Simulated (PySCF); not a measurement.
Compound: C7H8NP.
Numbering: `[CH2:1]=[CH:2][c:3]1[n:4][cH:5][p:6][cH:7][c:8]1[CH3:9]`

Cartesian coordinates in Å at the GFN2-xTB level; atoms count from 1:
```xyz
17
C7H8NP angstrom
C     -0.715    2.626   -0.535
C     -0.891    1.313   -0.426
C      0.167    0.403   -0.001
N      1.334    0.982    0.273
C      2.394    0.335    0.664
P      2.576   -1.383    0.925
C      0.954   -1.839    0.505
C     -0.057   -0.987    0.104
C     -1.401   -1.571   -0.217
H      0.237    3.072   -0.307
H     -1.509    3.281   -0.852
H     -1.850    0.876   -0.657
H      3.262    0.963    0.845
H      0.726   -2.899    0.567
H     -2.168   -1.151    0.432
H     -1.675   -1.360   -1.251
H     -1.390   -2.650   -0.080
```

Probes without a nucleus sit at each ring's centroid and 1 Å off its mean plane on both sides; NICS is minus the shielding there, NICSzz its component along the normal. Level: GIAO PBE0/pcSseg-1 (PySCF, non-relativistic, gas phase) on the GFN2-xTB geometry, one conformer.

Ring bond lengths (Å), with Mayer bond orders in brackets: C3–N4 1.331 (1.45), N4–C5 1.302 (1.54), C5–P6 1.747 (1.28), P6–C7 1.737 (1.31), C7–C8 1.381 (1.50), C8–C3 1.411 (1.22).

Question: Give the NICS values of each ring in ppm.

Answer: 
```csv
ring,type,NICS(0),"NICS(1), two faces","NICS(1)zz, two faces",rms pucker (Å),"centre to ring atoms, mean (Å)"
C3–N4–C5–P6–C7–C8,6-membered ring with N and P; formal bonds all aromatic,-5.6,-9.9 / -9.9,-23.2 / -23.3,0.00,1.47
```

Question: What can be read from them?

Answer: 
- C3–N4–C5–P6–C7–C8: mean NICS(1)zz -23.2 ppm, shielded.

Question: How equal are the bonds by HOMA? HOMA = 1 − mean of α(R − Ropt)² over the ring bonds, with Krygowski's 1993 parameters (CC: Ropt 1.388 Å, α 257.7 Å⁻²; CN: Ropt 1.334 Å, α 93.52 Å⁻²; CP: Ropt 1.698 Å, α 118.91 Å⁻²).

Answer: 
- C3–N4–C5–P6–C7–C8: HOMA 0.88; the largest term is that of C5–P6, α(R − Ropt)² = 0.29.

Question: At the second NICS(1) probe listed for ring C3–N4–C5–P6–C7–C8, 1 Å off the ring, what do the in-plane components average?

Answer: The isotropic value is a third of the trace: (3 × -9.9 − (-23.3))/2 = -3.2 ppm.

Question: What are the shieldings of the ring atoms and their hydrogens in the same run (means over atoms taken as equivalent)?

Answer: 
| atoms | environment | σ isotropic (ppm) |
| --- | --- | --- |
| C3 | substituted aromatic carbon | 32.1 |
| N4 | pyridine-type nitrogen | -93.1 |
| C5 | aromatic CH next to a ring nitrogen | -0.2 |
| P6 | phosphorus bonded to 2 C | 108.8 |
| C7 | aromatic CH carbon | 10.2 |
| C8 | substituted aromatic carbon | 52.4 |
| H13 | aromatic hydrogen | 21.22 |
| H14 | aromatic hydrogen | 22.28 |

Run time: the PBE0/pcSseg-1 NMR shielding run behind this (17 atoms in its input) took 1.9 min of wall time on one thread (processor not recorded).
